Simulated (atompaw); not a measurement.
## PBEsol PAW (atompaw) dataset for Cu, scalar-relativistic all-electron reference.

```
Element                 : Cu (Z = 29)
Generator               : atompaw 4.2.0.5
Type                    : PAW
Functional              : PBEsol
Relativity              : scalar-relativistic
Frozen core             : [Ne]
Valence charge          : 19
Reference configuration : 3s2 3p6 3d10 4s1 4p0
Partial waves           : 3s (bound): rc 0.90 bohr; 4s (bound): rc 1.75 bohr; 3p (bound): rc 1.20 bohr; 4p (bound, empty): rc 1.75 bohr; 3d (bound): rc 1.75 bohr; 3d channel at 1.8 Ry: rc 1.75 bohr; 4f channel at -0.2 Ry: rc 1.55 bohr
Local potential         : ultrasoft scheme with l = 4 at 0.5 Ry, radius 1.30 bohr
Core correction         : smooth core density matched at 1.50 bohr
Augmentation charge     : besselshape compensation charge, radius 0.76 bohr; PAW radius 1.75 bohr; waves and projectors: custom rrkj vanderbiltortho
```

Results:

| Property | Result |
| --- | --- |
| Cutoffs needed | 70 Ry and 140 Ry (the cutoffs (Ry, on a coarse ladder) from which the occupation-weighted sum of valence levels, in a spherical-Bessel basis at the reference potential, stays within 10 and 1 mRy of its value at 400 Ry) |
| Ghost test | no extra level below or beside the all-electron valence levels (s, p, d, f tested) (spherical-Bessel basis up to 400 Ry, 20 bohr box) |
| Lowest eigenvalue of the overlap operator | 0.42 (s channel) |
| Overlap eigenvalues printed by atompaw (projector basis) | 0.31, 0.85, 3.07, 139, 263, 924, 2.51e+04 |
| Share of each valence orbital outside the PAW sphere | 3s 0 %, 4s 85 %, 3p 1 %, 4p 97 %, 3d 13 % |

Generation and tests took about 8.3 s on one core of a shared server CPU.
